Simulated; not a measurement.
Reaction (homolysis of the C–Si bond): `C[Si](F)(Cl)C#N` → `[CH3]`• + `N#C[Si](F)Cl`•

Gas-phase electronic energies from the program, PBE0-D4/def2-TZVP geometries. CCSD(T)/CBS is the MP2 limit (def2-TZVPP, def2-QZVPP) plus CCSD(T) − MP2 in def2-TZVPP, frozen cores. This one scheme is used for every species. Functionals use def2-TZVPP. HSE06 is defined as in plane-wave codes. Open shells (•) are unrestricted, without spin–orbit coupling.

CCSD(T)/CBS gives +431.8 kJ/mol.

Q: Another level gave +379.2 kJ/mol. Which?
A. CAM-B3LYP/def2-TZVPP
B. BLYP/def2-TZVPP
C. SCS-MP2/def2-TZVPP
D. HSE06-D4/def2-TZVPP

A: B. BLYP 379.2, CAM-B3LYP 409.2, SCS-MP2/def2-TZVPP 433.6, HSE06-D4 414.3 kJ/mol.

Largest T1 diagnostic among the species: 0.017.

At CCSD(T), def2-SVP lies −20.2 kJ/mol from the extrapolated value and def2-TZVPP −9.6 kJ/mol: correlation converges slowly with the basis, and small sets miss more of it in the bonded molecule than in its fragments. From BLYP to BHLYP (50 % exact exchange), in def2-TZVPP and without D4, ΔE moves by +20.4 kJ/mol.

CCSD(T)/CBS has its own doubt, a few kJ/mol and more with outer-core shells, so smaller differences from it don't rank the levels.

Wall-clock times of runs on species here (4 to 9 atoms): HSE06-D4/def2-TZVPP single point, 0.45 s on 2 threads; PBE0-D4/def2-TZVP vibrational analysis (3 runs), 3.1 s to 1.8 min each on 2 to 4 threads, plus one NVIDIA H100 GPU for one of the runs. They ran on AMD EPYC 7R13 or Arm Neoverse V1 (where recorded). Some hosts and some GPUs were shared, and the program was a development build.
